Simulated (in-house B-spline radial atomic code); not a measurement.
## Ionising Bk⁴⁺ with different functionals

Computed with an all-electron radial atomic-structure program (B-spline basis): four-component Dirac-Coulomb Hamiltonian, Fermi nucleus of rms radius 5.81532 fm, spin-restricted, spherical fractional occupations for the functionals, and exact exchange of hybrids averaged over the configuration. The ionisation energy is the difference of two self-consistent energies, [Rn] 5f7 → [Rn] 5f6, without Breit or QED terms; ε is the level of the shell that loses the electron (mean over j). The electron is taken from both j subshells in proportion to 2j + 1, so the result is a j average, not the step between ground levels.

| method | rung | ΔSCF (eV) | -ε(5f) (eV) |
| --- | --- | --- | --- |
| BHandHLYP | global hybrid | 54.61 | 51.62 |
| B3LYP | global hybrid | ? | ? |
| HSE06 | range-separated hybrid | 55.20 | 49.08 |
| LC-wPBE | range-separated hybrid | ? | ? |

What does LC-wPBE give?

ΔSCF 55.29 eV, and -ε(5f) = 52.22 eV.

What does B3LYP give?

ΔSCF 55.25 eV, and -ε(5f) = 49.02 eV.

Among the functionals, which spreads more, the ΔSCF values or the orbital energies?

The orbital energies: ΔSCF values span about 0.68 eV and the orbital energies 3.20 eV; here energy differences depend much less on the functional than eigenvalues do.

How do they compare with the NIST value?

NIST lists 56 eV ± 1.9 (tabulated theory, ground level to ground level). Errors run from -1.39 to -0.71 eV; all lie within about twice that uncertainty, so the table can't rank the methods.

Timing: 4 timed runs behind this took 2 to 9.2 s of wall time each, on one thread (processor not recorded).
